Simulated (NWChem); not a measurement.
|  | SMILES | formula | geometry optimised at |
|---|---|---|---|
| A | [Sn]([F])[SH] | SnHSF, singlet | PBE0/def2-SVP |
| B | [SH][Sn][Cl] | SnHSCl, singlet | PBE0/def2-SVP |
| C | [I][Sn][SH] | SnHSI, singlet | PBE0/def2-SVP |
| D | [SH][SnH] | SnH2S, singlet | PBE0/def2-SVP |

**Question.** Rank by static isotropic polarisability, lowest first, as NWChem gives it at PBE/def2-SVPD; def2 core potentials past Kr. Flexible species stand in one conformer each, which need not be the lowest.

**Answer.** A (67.3 bohr³), D (72.1 bohr³), B (83.9 bohr³), C (110.5 bohr³)
